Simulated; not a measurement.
Neutral calcium, configuration [Ar] 4s2 (the NIST ground configuration). Calculated with a radial shooting solver on a logarithmic mesh with Libxc functionals: non-relativistic Kohn-Sham, B86b exchange with PBE correlation, spin-polarised, spherical densities, point nucleus.

Normalised radial functions P(r) = r R(r), r in bohr:

r,3s,4s
0.002508,0.0430,0.0116
0.003292,0.0556,0.0150
0.00432,0.0714,0.0193
0.005671,0.0912,0.0246
0.007444,0.1154,0.0312
0.00977,0.1442,0.0390
0.01282,0.1775,0.0480
0.01683,0.2136,0.0577
0.0221,0.2495,0.0674
0.029,0.2791,0.0754
0.03807,0.2931,0.0791
0.04997,0.2783,0.0751
0.06559,0.2195,0.0590
0.08609,0.1039,0.0276
0.113,-0.0694,-0.0194
0.1483,-0.2769,-0.0755
0.1962,-0.4647,-0.1255
0.2576,-0.5306,-0.1411
0.3381,-0.3950,-0.1003
0.4438,-0.0364,0.0018
0.5825,0.4508,0.1340
0.7646,0.8724,0.2302
1.004,1.0333,0.2182
1.317,0.8795,0.0697
1.729,0.5516,-0.1671
2.27,0.2507,-0.3959
2.979,0.0791,-0.5322
3.91,0.0162,-0.5313
5.133,0.0019,-0.3980
6.737,0.0001,-0.2187
8.843,0.0000,-0.0857
11.61,0.0000,-0.0222

3s: eigenvalue -46.711 eV, 2 radial nodes at r = 0.102, 0.454 bohr, <r> = 1.16 bohr, 90 % of the charge inside 1.74 bohr. 4s: eigenvalue -3.771 eV, 3 radial nodes at r = 0.102, 0.442, 1.44 bohr, <r> = 4.03 bohr, 90 % of the charge inside 6.02 bohr.

Time and hardware: the calculation behind this took 0.21 s on one thread (processor not recorded).
